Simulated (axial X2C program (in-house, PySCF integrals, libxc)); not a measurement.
**CnF: a run with one poor setting**

Computed with an in-house relativistic program for diatomic molecules. Two-component (2c) means X2C with spin–orbit coupling and atomic mean-field two-electron Coulomb and Gaunt terms. Basis: Cn dyall-v2z [12s14p11d8f], F dyall-v2z [5s4p1d] (cores contracted in-house); Gaussian nuclei, density fitting, unrestricted open shells. Masses: Cn 285 u (mass number), F 18.998 u.

One setting of this run was spoiled on purpose, so its numbers are not properties of CnF. Level: MP2, 2c; state Ω = 1/2 (⟨Sz⟩ = 0.46, ⟨Lz⟩ = 0.04 at HF).

```tsv
R (Å)	E − E(lowest point) (eV)
1.831	0.8967
1.915	0.4984
1.978	0.3591
2.041	0.3086
2.104	0.3067
2.178	0.3088
2.251	0.2810
2.346	0.2131
2.462	0.1181
2.630	0.0000
```

19 electrons were correlated into 14 virtual spinors.

Question: Which setting was spoiled?
A. an excited determinant was followed
B. virtual space cut too low
C. too few iterations allowed
D. integration grid too coarse
E. density fitting set too sparse

Answer: B. Virtual space cut too low: only virtuals below 0.5 hartree against the usual 25.

Of two timed runs behind this (inputs of 2 atoms), the shorter needed 10 s of wall time and the longer 36 s, on one thread of Intel Xeon at 2.3 GHz. The hosts were shared, so the times are rough.
